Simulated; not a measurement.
Values are calculated unless marked as measured or tabulated.
Task: Coulomb parameter of the 5d shell of the hafnium ion Hf2+ in the model configuration [Xe] 4f14 5d1 6s1, as a second difference U = [E(n + 0.25) + E(n - 0.25) - 2 E(n)] / (0.25)^2 with all orbitals relaxed. "Bare": the charge of the atom changes with n. "Screened": the 6s shell takes up the change at fixed total charge, which measures U(5d,5d) + U(6s,6s) - 2 U(5d,6s). Code: a radial shooting solver on a logarithmic mesh with Libxc functionals. Model: scalar-relativistic Kohn-Sham, PBEsol, spin-unpolarised, spherical densities, point nucleus. Estimate both.

Result: U(bare) = 10.132 eV, U(screened by 6s) = 0.665 eV, against the Slater integral F0(5d,5d) = 12.109 eV with frozen orbitals.

Time and hardware: 5 timed runs behind this needed 0.23 to 0.24 s of wall time each (median 0.23 s), on one thread (processor not recorded).
